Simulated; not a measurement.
Reactions of `FC[SiH2][SiH2]F`.

Computed with an electronic-structure code on PBE0-D4/def2-TZVP structures; ΔE is electronic, products minus reactants. CCSD(T)/CBS adds triple-zeta CCSD(T) − MP2 to the extrapolated MP2 energy (def2 sets, frozen cores). This one scheme is used for every species. Functionals use def2-TZVPP. Triplets are unrestricted, without spin–orbit coupling. def2 core potentials past Kr. For I outer-core shells are correlated without core-valence functions, which leaves a few kJ/mol of doubt a bond. One conformer a species, not always the lowest. Close contacts that the SMILES don't draw, and that count in the energies: Al···F 2.01 Å in `FC[SiH2][NH][AlH2]`.

```tsv
reaction	ωB97M-V (kJ/mol)	ωB97X-V (kJ/mol)	MP2/CBS(def2) (kJ/mol)	CCSD(T)/CBS(def2) (kJ/mol)
`FC[SiH2][SiH2]F` → `F[SiH2]C(F)[SiH3]`	-4	3	-4	1
`FC[SiH2][SiH2]F` → `FC[SiH2]F` + `[SiH2]`	216	237	238	224
`FC[SiH2][SiH2]F` + `BCB` → `FC[SiH3]` + `BCB[SiH2]F`	11	12	12	11
`FC[SiH2][SiH2]F` + `C[SiH2]O` → `C[SiH2]O[SiH2]F` + `FC[SiH3]`	-145	-139	-150	-144
`FC[SiH2][SiH2]F` + HI → `FC[SiH2]I` + `F[SiH3]`	-94	-89	-112	-97
`FC[SiH2][SiH2]F` + `[SiH3]OP` → `F[SiH2]P` + `FC[SiH2]O[SiH3]`	-152	-147	-162	-154
`FC[SiH2][SiH2]F` + H₂S → `F[SiH2][SiH2]S` + `CF`	-75	-75	-85	-78
`FC[SiH2][SiH2]F` + `[NH2][AlH2]` → `FC[SiH2][NH][AlH2]` + `F[SiH3]`	-92	-85	-99	-91
`FC[SiH2][SiH2]F` → `[CH2]` (triplet) + `F[SiH2][SiH2]F`	252	261	243	241
`FC[SiH2][SiH2]F` + `CC` → `CC[SiH2][SiH2]F` + `CF`	-10	-10	-16	-13
```

Largest T1 diagnostic: 0.014, for `[SiH2]`.

Wall-clock times of runs on species here (2 to 14 atoms): PBE0-D4/def2-TZVPP single point (24 runs), 0.25 to 6 s each; wB97X-V/def2-TZVPP single point (24 runs), 0.45 to 15 s each; PBE0-D4/def2-TZVP relaxation (24 runs), 0.6 s to 4 min each; PBE0-D4/def2-TZVP vibrational analysis (18 runs), 0.9 s to 4.7 min each. They ran on 2 to 4 threads of various AMD EPYC, Arm Neoverse and Intel Xeon processors (where recorded). Some hosts were shared, and the program was a development build.
